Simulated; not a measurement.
Cr+, configuration [Ar] 3d5.

All-electron calculation, non-relativistic Kohn-Sham, exchange-only B88, spin-polarised, spherical densities, point nucleus; open shells are filled with parallel spins first. Program: a radial shooting solver on a logarithmic mesh with Libxc functionals.

Energy parts (eV):
total: -28387.765
kinetic: 28387.765
electron-nucleus: -67351.865
Hartree: 11872.273
exchange: -1295.939

Orbitals (lengths in bohr, moments of r in powers of bohr; r(max) is where P^2 peaks):
| orbital | occ. | eigenvalue (eV) | <r> | <r^2> | r(max) |
|---|---|---|---|---|---|
| 1s up | 1 | -5841.246 | 0.06419 | 0.005526 | 0.04224 |
| 1s down | 1 | -5841.277 | 0.06419 | 0.005526 | 0.04224 |
| 2s up | 1 | -663.5041 | 0.2964 | 0.1037 | 0.2462 |
| 2s down | 1 | -661.7300 | 0.2958 | 0.1033 | 0.2460 |
| 2p up | 3 | -564.6767 | 0.2612 | 0.08396 | 0.1987 |
| 2p down | 3 | -563.3470 | 0.2606 | 0.08352 | 0.1985 |
| 3s up | 1 | -79.8188 | 0.9117 | 0.9611 | 0.7839 |
| 3s down | 1 | -74.8519 | 0.9129 | 0.9638 | 0.7841 |
| 3p up | 3 | -52.5137 | 0.9714 | 1.116 | 0.8008 |
| 3p down | 3 | -47.5776 | 0.9740 | 1.123 | 0.8014 |
| 3d up | 5 | -10.4193 | 1.396 | 2.638 | 0.8359 |

The highest occupied level is 3d up at -10.419 eV. Virial ratio -V/T = 2.00000.

Run time: the run behind this needed 0.23 s of wall time on one thread (processor not recorded).
